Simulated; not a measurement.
Results of a calculation; reference values are marked as such.
The radon ion Rn+, 85 electrons, occupied as [Hg] 6p5. Level of theory: Dirac Kohn-Sham, PBEsol, spin-unpolarised, spherical densities, finite nucleus; open shells fill j = l - 1/2 first; Fermi nuclear charge, rms radius 5.6915 fm (a radial shooting solver on a logarithmic mesh with Libxc functionals).

Normalised radial functions P(r) = r R(r) (large component), r in bohr:

```
   r/bohr * 5p1/2, o 5d3/2, + 6s1/2 (the largest magnitude, 1.11, reaches the edge; | marks zero, & curves that meet)
0.0006806                             &+
 0.001065                             &+
 0.001681                             o*+
 0.002652                             o*+
  0.00415                             o &
 0.006548                             o +*
  0.01033                             o +  *
  0.01617                             +o     *
  0.02551                           + | o      *
  0.03993                         +   |   o  *
    0.063                           *+|       o
   0.0994                 *           |   +     o
   0.1556                        *    | o+
   0.2455                 o    +      |               *
   0.3873                   o        +|     *
   0.6062  *                          |          +   o
   0.9564   *                      +  |                          o
    1.497        +             *      |               o
    2.362              +             *|   o
    3.726                          +  &
    5.832                             &
```

5p1/2: eigenvalue -160.72 eV, 3 radial nodes at r = 0.0587, 0.174, 0.421 bohr, <r> = 0.811 bohr, 90 % of the charge inside 1.16 bohr. 5d3/2: eigenvalue -57.692 eV, 2 radial nodes at r = 0.168, 0.473 bohr, <r> = 1.06 bohr, 90 % of the charge inside 1.56 bohr. 6s1/2: eigenvalue -30.459 eV, 5 radial nodes at r = 0.0173, 0.0703, 0.181, 0.403, 0.906 bohr, <r> = 1.84 bohr, 90 % of the charge inside 2.65 bohr.

Time and hardware: the calculation behind this took 0.18 s of wall time on one thread (processor not recorded).
